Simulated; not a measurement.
`Cl[CH2][Al]1[CH]=[CH]1` and `[Cl][Al]1[CH]=[CH]1` differ in one atom or group.

PBE0-D4/def2-TZVP geometries, multiplicity 1. Each molecule was computed in one conformer, which needn't be the lowest.

```json
{"property": "LUMO energy (B3LYP/def2-TZVPP) / eV", "`Cl[CH2][Al]1[CH]=[CH]1`": "-1.07"}
{"property": "ideal-gas entropy at 298 K and 1 bar (rigid rotor, harmonic PBE0-D4/def2-TZVP) / J/(mol·K)", "`Cl[CH2][Al]1[CH]=[CH]1`": "348"}
{"property": "HOMO–LUMO gap (PBE0/def2-TZVPP) / eV", "`Cl[CH2][Al]1[CH]=[CH]1`": "5.62"}
{"property": "HOMO–LUMO gap (B3LYP/def2-TZVPP) / eV", "`Cl[CH2][Al]1[CH]=[CH]1`": "5.18"}
{"property": "LUMO energy (PBE/def2-TZVPP) / eV", "`Cl[CH2][Al]1[CH]=[CH]1`": "-1.68"}
{"property": "zero-point energy (PBE0-D4/def2-TZVP) / kJ/mol", "`Cl[CH2][Al]1[CH]=[CH]1`": "151.7"}
```

Task: Give the same properties after the change, and the shifts. (Best estimate.)

Result: the program gave:
```
                                                                                  property  `[Cl][Al]1[CH]=[CH]1`  shift
                                                       LUMO energy (B3LYP/def2-TZVPP) / eV                  -1.35  -0.28
ideal-gas entropy at 298 K and 1 bar (rigid rotor, harmonic PBE0-D4/def2-TZVP) / J/(mol·K)                    293    -55
                                                      HOMO–LUMO gap (PBE0/def2-TZVPP) / eV                   5.71   0.09
                                                     HOMO–LUMO gap (B3LYP/def2-TZVPP) / eV                   5.26   0.08
                                                         LUMO energy (PBE/def2-TZVPP) / eV                  -1.95  -0.27
                                            zero-point energy (PBE0-D4/def2-TZVP) / kJ/mol                   83.1  -68.6
```

With PBE0 the HOMO falls by 0.38 eV and the LUMO falls by 0.28 eV, so the gap widens by about 0.10 eV. PBE moves the HOMO by -0.35 eV and ωB97M-V by -0.36 eV. The zero-point energy changes by -68.6 kJ/mol with -9 modes. Modes under 60 cm⁻¹, often nearly free rotors, make the harmonic entropy too high.

B3LYP here is the variant with VWN-RPA as its local correlation; programs differ in this.

Positive LUMOs are unbound, so they and the gaps depend on the basis.

Wall-clock times of runs on species here (6 to 9 atoms): PBE0-D4/def2-TZVPP single point (2 runs), 2.9 to 4.6 s each; B97M-V/def2-TZVPP single point (2 runs), 9.5 to 13 s each; wB97M-V/def2-TZVPP single point (2 runs), 11 to 17 s each; PBE0-D4/def2-TZVP relaxation (2 runs), 18 to 42 s each; PBE0-D4/def2-TZVP vibrational analysis (2 runs), 74 s to 3.5 min each. They ran on 2 threads of Arm Neoverse V1 or Arm Neoverse V2. The hosts were shared, and the program was a development build.
